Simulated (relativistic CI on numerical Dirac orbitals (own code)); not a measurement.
## One change at a time: At⁵⁸⁺

Base calculation: Dirac-Coulomb-Breit CI, KLI orbitals optimised for each configuration, QED by a radiative potential, unscaled Slater integrals.

Configurations in the expansion (outside the closed core [Ne]): 3s²3p⁶3d⁹, 3s²3p⁵3d¹⁰, 3s3p⁶3d¹⁰, 3s²3p⁶3d⁸4s, 3s²3p⁶3d⁸4p, 3s²3p⁴3d¹⁰4s, 3s²3p⁶3d⁸4d, 3s²3p⁴3d¹⁰4p, 3s²3p⁵3d⁹4s, 3s²3p⁶3d⁸4f, 3s²3p⁴3d¹⁰4d, 3s²3p⁵3d⁹4p, 3s3p⁵3d¹⁰4s, 3s²3p⁶3d⁷4s², 3s3p⁵3d¹⁰4p, 3s²3p⁵3d⁹4d, 3s²3p⁶3d⁷4s4p, 3s3p⁶3d⁹4s, 3s3p⁵3d¹⁰4d, 3s²3p⁵3d⁹4f, 3s²3p⁶3d⁸5s, 3p⁶3d¹⁰4s, 3s²3p⁶3d⁷4p², 3s²3p⁶3d⁷4s4d, 3s²3p⁶3d⁸5p, 3s3p⁶3d⁹4p, 3s²3p⁵3d⁸4s², 3p⁶3d¹⁰4p, 3s²3p⁶3d⁷4p4d, 3s²3p⁶3d⁸5d, 3s²3p⁶3d⁸5f, 3s²3p⁵3d⁸4s4p, 3s²3p⁶3d⁸5g, 3p⁶3d¹⁰4d, 3s3p⁶3d⁹4d, 3s²3p⁶3d⁷4d². Levels of other configurations are missing.

Variants: (1) one mean potential for all configurations. Shifts of the energy above 3s²3p⁶3d⁹ ²D5/2, in eV, for the lowest level and the first level of each name with at least 55 % of one term (blank where a level changes its place among those of its configuration and J or its character, or is not in the variant):

| Level | Base | Δ(1) |
| --- | --- | --- |
| 3s²3p⁶3d⁹ ²D5/2 | 0.00 | 0.00 |
| 3s²3p⁶3d⁹ ²D3/2 | 130.25 | +0.01 |
| 3s²3p⁵3d¹⁰ ²P°3/2 | 594.63 | -0.20 |
| 3s²3p⁵3d¹⁰ ²P°1/2 | 1214.18 | -0.21 |
| 3s3p⁶3d¹⁰ ²S1/2 | 1514.22 | -0.07 |
| 3s²3p⁶3d⁸4s ⁴F9/2 | 2286.97 | -0.16 |
| 3s²3p⁶3d⁸4s ²F7/2 | 2290.68 | -0.15 |
| 3s²3p⁶3d⁸4s ⁴F7/2 | 2416.42 | +0.01 |
| 3s²3p⁶3d⁸4s ⁴F5/2 | 2417.44 | +0.01 |
| 3s²3p⁶3d⁸4s ²G9/2 | 2433.92 | -0.01 |
| 3s²3p⁶3d⁸4s ²G7/2 | 2434.82 | 0.00 |
| 3s²3p⁶3d⁸4s ²P1/2 | 2437.01 | -0.01 |
| 3s²3p⁶3d⁸4p ²P°1/2 | 2446.49 | -0.13 |
| 3s²3p⁶3d⁸4p ⁴G°7/2 | 2539.64 | +0.14 |
| 3s²3p⁶3d⁸4s ⁴F3/2 | 2552.91 | +0.17 |
| 3s²3p⁶3d⁸4p ²H°9/2 | 2556.53 | +0.12 |
| 3s²3p⁶3d⁸4p ⁴G°11/2 | 2629.51 | +0.01 |
| 3s²3p⁶3d⁸4p ⁴F°9/2 | 2633.36 | +0.02 |
| 3s²3p⁶3d⁸4p ⁴G°9/2 | 2759.15 | +0.24 |
| 3s²3p⁶3d⁸4p ⁴F°7/2 | 2761.24 | +0.25 |
| 3s²3p⁶3d⁸4p ²H°11/2 | 2774.61 | +0.22 |

At this charge energies of transitions that change n are usually good to better than 1 %, and those within a shell (Δn = 0) to a few per cent.

Ionisation energy from the two ground configurations alone: base 6122.4 eV. The NIST ASD value (theoretical) is 6122 eV.

LS names give the leading component of a level, which can be under half, so a name can repeat, a term be missing and a line seem to break the LS rules.

Time and hardware: of two timed runs behind this, the shorter took 4.2 s of wall time and the longer 5 s, on one thread (processor not recorded).
